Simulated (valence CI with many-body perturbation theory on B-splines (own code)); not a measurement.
# Energy levels of Rg LXXIX

Level of theory: valence CI with perturbative core correlation (CI+MBPT): five valence electrons over a frozen Dirac-Fock core [Ar] 3d10, radial functions for each j: 9 s, 9 p, 8 d, 6 f, 3 g, 1 h, with the one-electron correlation potential Σ1 (screened to all orders), the two-electron term Σ2, the three-electron term Σ3, Breit, model QED; selected single and double excitations, second order for the rest, scaled by the run's own slope (own B-spline code, finite nucleus).

No measured spectrum was set against this ion. As an estimate, large intervals hold to a few tenths of a per cent, small ones and those within an open d or f shell to about a per cent. Among the levels kept, up to 720 cm⁻¹ of a level comes from second order outside the variational space, and about a tenth of that is noise between levels of different J, which matters for small intervals. The start configuration was taken from a lighter ion of the sequence.

Levels 1 to 33 of 33, with energies above the lowest level, (4s^2 4p1/2^2 4p3/2) J=3/2. "Leading %" is the weight of the configuration and term that name the level; weights of strongly mixed levels are sums over their largest components and can fall short, so below about 35 % the name and the second component can differ from the true leading terms, or belong to a minority configuration. In the jj column 3d3/2^4 stands for four electrons in 3d with j = 3/2. Lifetimes count E1, E2, E3, M1 and M2 decay at the calculated energies, and are blank where another channel may lead or the interval is too uncertain; long ones can be off by a factor of two.

```
No.  Configuration  Term    J  E (× 10³ cm⁻¹)  Leading %  Lifetime      g                      Leading jj
  1        4s2.4p3   2P°  3/2            0.00         49            1.325      4s^2 4p1/2^2 4p3/2 (100 %)
  2     4s2.4p2.4d    2D  3/2          2377.5         43   13.1 ps  0.782      4s^2 4p1/2^2 4d3/2 (100 %)
  3     4s2.4p2.4d    2D  5/2          3800.8         37    490 fs  1.189      4s^2 4p1/2^2 4d5/2 (100 %)
  4     4s2.4p2.4f   2F°  5/2          6331.5         42    632 fs  0.844      4s^2 4p1/2^2 4f5/2 (100 %)
  5     4s2.4p2.4f   2F°  7/2          6790.6         38   1.37 ps  1.131      4s^2 4p1/2^2 4f7/2 (100 %)
  6        4s2.4p3   4S°  3/2          7167.5         55    163 ps  1.455      4s^2 4p1/2 4p3/2^2 (100 %)
  7        4s2.4p3   2D°  5/2          7238.9         99   46.0 ps  1.184       4s^2 4p1/2 4p3/2^2 (99 %)
  8        4s2.4p3   2P°  1/2          7337.2        100    234 ps  0.644      4s^2 4p1/2 4p3/2^2 (100 %)
  9         4s.4p4    4P  5/2          8864.5         66    204 fs  1.453       4s 4p1/2^2 4p3/2^2 (98 %)
 10         4s.4p4    2S  1/2          9082.8         62   81.0 fs  1.997       4s 4p1/2^2 4p3/2^2 (94 %)
 11         4s.4p4    2P  3/2          9094.6         48   43.9 fs  1.177       4s 4p1/2^2 4p3/2^2 (90 %)
 12     4s2.4p2.4d    4F  5/2          9523.8         46   17.2 ps  0.957   4s^2 4p1/2 4p3/2 4d3/2 (99 %)
 13     4s2.4p2.4d    4F  3/2          9539.7         40    474 fs  0.884   4s^2 4p1/2 4p3/2 4d3/2 (98 %)
 14     4s2.4p2.4d    4D  1/2          9540.3         80   17.6 ps  0.190   4s^2 4p1/2 4p3/2 4d3/2 (99 %)
 15     4s2.4p2.4d    2G  7/2          9601.5         57   56.6 ps  1.004   4s^2 4p1/2 4p3/2 4d3/2 (99 %)
 16     4s2.4p2.4d    2D  5/2          9816.4         38   24.1 fs  1.133   4s^2 4p1/2 4p3/2 4d3/2 (98 %)
 17     4s2.4p2.4d    2D  3/2          9852.7         36   16.1 fs  1.181   4s^2 4p1/2 4p3/2 4d3/2 (91 %)
 18     4s2.4p2.4d    2P  1/2          9862.5         39   20.6 fs  1.667   4s^2 4p1/2 4p3/2 4d3/2 (96 %)
 19     4s2.4p2.4d    4D  7/2           10834         49    129 ps  1.302  4s^2 4p1/2 4p3/2 4d5/2 (100 %)
 20     4s2.4p2.4d    2G  9/2           10916         65    575 ps  1.173  4s^2 4p1/2 4p3/2 4d5/2 (100 %)
 21     4s2.4p2.4d    2P  3/2           10939         48    653 fs  1.316   4s^2 4p1/2 4p3/2 4d5/2 (99 %)
 22     4s2.4p2.4d    2F  5/2           10967         39    688 fs  1.099   4s^2 4p1/2 4p3/2 4d5/2 (99 %)
 23     4s2.4p2.4d    4P  5/2           11089         42    236 fs  1.295   4s^2 4p1/2 4p3/2 4d5/2 (98 %)
 24     4s2.4p2.4d    2F  7/2           11118         68    279 fs  1.134   4s^2 4p1/2 4p3/2 4d5/2 (99 %)
 25     4s2.4p2.4d    2D  3/2           11156         60    415 fs  0.936   4s^2 4p1/2 4p3/2 4d5/2 (99 %)
 26     4s2.4p2.4d    2P  1/2           11170         55    346 fs  1.218   4s^2 4p1/2 4p3/2 4d5/2 (99 %)
 27      4s.4p3.4d   4D°  5/2           11215         29   4.01 ps  1.232   4s 4p1/2^2 4p3/2 4d3/2 (98 %)
 28      4s.4p3.4d   4D°  3/2           11222         30    928 fs  1.233   4s 4p1/2^2 4p3/2 4d3/2 (98 %)
 29      4s.4p3.4d   4P°  1/2           11228         48   6.11 ps  2.258   4s 4p1/2^2 4p3/2 4d3/2 (99 %)
 30      4s.4p3.4d   2F°  7/2           11295         27   4.19 ps  1.207   4s 4p1/2^2 4p3/2 4d3/2 (98 %)
 31      4s.4p3.4d   2D°  3/2           11424         35   79.8 fs  1.006   4s 4p1/2^2 4p3/2 4d3/2 (93 %)
 32      4s.4p3.4d   2F°  5/2           11483         36   40.7 fs  0.925   4s 4p1/2^2 4p3/2 4d3/2 (96 %)
 33      4s.4p3.4d   4D°  1/2           11497         44   49.8 fs  0.539   4s 4p1/2^2 4p3/2 4d3/2 (95 %)
```

The ionisation energy to 4s2.4p2 3P_0 of the next ion comes out as 6436.9 eV. All 33 levels together are meant to be complete up to 11881 × 10³ cm⁻¹.

Run time: the calculation behind this took 78 s of wall time on one thread of AMD EPYC 7R43 (Zen 3). The host was shared, so the time is rough.
